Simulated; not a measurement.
Minus the highest occupied eigenvalue as an estimate of the ionisation energy, Tb40+ to Tb59+. The LB94 potential has the -1/r tail that LDA and GGA lack but no energy functional. All-electron calculation, Dirac Kohn-Sham, LB94 model potential, spin-unpolarised, spherical densities, finite nucleus; open shells fill j = l - 1/2 first; Fermi nuclear charge, rms radius 5.06 fm. Program: a radial shooting solver on a logarithmic mesh with Libxc functionals.

\begin{tabular}{lrrrrrr}
species & configuration & HOMO & -e(HOMO) (eV) & <r> (bohr) & IE, NIST (eV) & kind \\ \hline
Tb40+ & [Ar] 3d7 & 3d5/2 & 3060.1 & 0.206 & 3078 & theory \\
Tb41+ & [Ar] 3d6 & 3d5/2 & 3171.7 & 0.204 & 3189 & theory \\
Tb42+ & [Ar] 3d5 & 3d5/2 & 3284.9 & 0.202 & 3300 & theory \\
Tb43+ & [Ar] 3d4 & 3d3/2 & 3441.0 & 0.196 & 3458 & theory \\
Tb44+ & [Ar] 3d3 & 3d3/2 & 3558.9 & 0.195 & 3573 & theory \\
Tb45+ & [Ar] 3d2 & 3d3/2 & 3678.3 & 0.193 & 3698 & theory \\
Tb46+ & [Ar] 3d1 & 3d3/2 & 3799.2 & 0.191 & 3814 & theory \\
Tb47+ & [Ar] & 3p3/2 & 4134.9 & 0.220 & 4139 & theory \\
Tb48+ & [Ne] 3s2 3p5 & 3p3/2 & 4241.6 & 0.219 & 4242 & theory \\
Tb49+ & [Ne] 3s2 3p4 & 3p3/2 & 4349.2 & 0.217 & 4355 & theory \\
Tb50+ & [Ne] 3s2 3p3 & 3p3/2 & 4457.6 & 0.216 & 4460 & theory \\
Tb51+ & [Ne] 3s2 3p2 & 3p1/2 & 4768.8 & 0.205 & 4760 & theory \\
Tb52+ & [Ne] 3s2 3p1 & 3p1/2 & 4883.9 & 0.203 & 4877 & theory \\
Tb53+ & [Ne] 3s2 & 3s1/2 & 5124.7 & 0.215 & 5103 & theory \\
Tb54+ & [Ne] 3s1 & 3s1/2 & 5234.3 & 0.214 & 5217 & theory \\
Tb55+ & [Ne] & 2p3/2 & 11642.4 & 0.0810 & 11673 & theory \\
Tb56+ & [He] 2s2 2p5 & 2p3/2 & 11933.3 & 0.0805 & 11957 & theory \\
Tb57+ & [He] 2s2 2p4 & 2p3/2 & 12226.5 & 0.0799 & 12272 & theory \\
Tb58+ & [He] 2s2 2p3 & 2p3/2 & 12521.8 & 0.0793 & 12563 & theory \\
Tb59+ & [He] 2s2 2p2 & 2p1/2 & 13650.3 & 0.0724 & 13658 & theory \\
\end{tabular}

Reference values: NIST Atomic Spectra Database (exp. = measured, semi-emp. = semi-empirical, theory = theoretical value adopted there). Spin polarisation and multiplet splitting are left out.

Beside tabulated values, note that spin-unpolarised runs miss the spin-polarisation part of the exchange energy of open shells.

Timing: 20 timed runs behind this needed 0.02 to 0.06 s of wall time each (median 0.04 s), on one thread (processor not recorded).
